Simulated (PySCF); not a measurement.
Gas-phase XPS of Ge(vinyl)Me3, computed

Compound: Ge(vinyl)Me3, C5H12Ge.
Z-matrix (Å and degrees, PBE0-D3(BJ)/def2-SVP geometry), rows numbered from 1:
```
Ge
C   1  1.9536
C   2  1.3365  1  123.81
H   2  1.0981  1  118.28  3  -179.58
H   3  1.0971  2  122.04  1     0.51
H   3  1.0964  2  122.37  1  -179.54
C   1  1.9567  2  108.99  3    67.58
H   7  1.1007  1  110.80  2  -179.01
H   7  1.1001  1  110.63  2    60.66
H   7  1.1003  1  110.34  2   -59.02
C   1  1.9566  2  109.29  3   -51.73
H  11  1.1004  1  110.72  2   177.65
H  11  1.1004  1  110.45  2    57.70
H  11  1.1000  1  110.59  2   -61.95
C   1  1.9550  2  108.92  3  -172.59
H  15  1.1005  1  110.90  2    59.59
H  15  1.1005  1  110.51  2   -60.47
H  15  1.1004  1  110.73  2   179.68
```

Computed with delta-SCF UKS SCAN, pcX-2 on the ionised atom, pcseg-1 elsewhere, spin-free X2C in PySCF. Vertical ΔSCF values, vacuum level as zero.

Problem. Give the core binding energies atom by atom.

Solution. 
| atom(s) | bonded to | level | binding energy (eV) | above the level's lowest (eV) | count |
| --- | --- | --- | --- | --- | --- |
| C3 | C and 2 H | C 1s | 290.08 | +0.33 | 1 |
| C7/C11/C15 | 3 H and Ge | C 1s | 289.79 | +0.04 | 3 |
| C2 | C, H and Ge | C 1s | 289.75 | 0.00 | 1 |

Lowest listed C 1s: C2, bonded to C, H and Ge. Highest, 0.33 eV above it: C3, bonded to C and 2 H. The values 289.75 and 289.79 eV lie too close for their order to be trusted.

Problem. Which photon energy gives electrons from C 1s of C3 a kinetic energy of 200 eV, and what is their de Broglie wavelength?

Solution. hν = 290.08 + 200 = 490.08 eV, recoil neglected; λ = 12.264 Å/√(E/eV) = 0.87 Å.

Topologically equivalent atoms share the value of their first member; where this conformer doesn't relate them by symmetry, their own values could differ. No level of germanium is listed. Geometry: PBE0-D3(BJ)/def2-SVP, one conformer, isolated molecule.

Time and hardware: the PySCF run behind this (18 atoms in its input) needed 62 s on one thread of Arm Neoverse N1, with a peak memory of 0.64 GiB. The host was shared with other jobs.
